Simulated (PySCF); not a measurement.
Members of one family of related compounds. Level of theory: TDDFT CAM-B3LYP/def2-SVPD, vertical, gas phase, core orbitals frozen in the response, def2 core potentials past Kr (PySCF). Geometries: PBE0-D3(BJ)/def2-SVP; one conformer of each isolated species. Triplets are in the Tamm–Dancoff approximation. Atoms past krypton carry core potentials; spin–orbit coupling is left out.

**Question.** Rank by computed lowest triplet energy, highest first.
A. trans-Zr(H2O)2F4 (`[OH2]->[Zr](<-[OH2])([F])([F])([F])[F]`)
B. ZrF4(en) (`[F][Zr]1([F])([F])([F])<-[NH2]CC[NH2]->1`)
C. cis-Zr(NH3)2F4 (`[NH3]->[Zr](<-[NH3])([F])([F])([F])[F]`)
D. trans-Zr(NCMe)2F4 (`CC#[N]->[Zr]([F])([F])([F])([F])<-[N]#CC`)
E. cis-Zr(PH3)2F4 (`[F][Zr]([F])([F])([F])(<-[PH3])<-[PH3]`)

**Answer.** A (8.48 eV), C (7.71 eV), B (7.58 eV), D (6.33 eV), E (6.01 eV).

| SMILES | T1 (eV) | LUMO (eV) | S1 (eV) | gap (eV) | HOMO (eV) | S1 mainly |
| --- | --- | --- | --- | --- | --- | --- |
| [OH2]->[Zr](<-[OH2])([F])([F])([F])[F] | 8.48 | -0.12 | 8.68 | 11.82 | -11.93 | H→L+2 (56%) |
| [NH3]->[Zr](<-[NH3])([F])([F])([F])[F] | 7.71 | 0.08 | 7.90 | 11.28 | -11.20 | H→L+1 (58%) |
| [F][Zr]1([F])([F])([F])<-[NH2]CC[NH2]->1 | 7.58 | 0.33 | 7.84 | 10.98 | -10.65 | H→L (66%) |
| CC#[N]->[Zr]([F])([F])([F])([F])<-[N]#CC | 6.33 | 0.28 | 7.44 | 11.27 | -10.99 | H-8→L/L+1 (≥26%) |
| [F][Zr]([F])([F])([F])(<-[PH3])<-[PH3] | 6.01 | -0.02 | 6.59 | 9.97 | -9.99 | H→L (96%) |

H and L stand for HOMO and LUMO. A slash joins orbitals within 0.01 eV of each other, whose weights are summed (≥ marks a lower bound).

Run times: 5 timed runs behind this (TDDFT CAM-B3LYP/def2-SVPD; inputs of 11 to 17 atoms) took 2.7 to 4 min of wall time each (median 3.7 min), on one thread of various Arm Neoverse and Intel Xeon processors. The hosts were shared, so the times are rough.
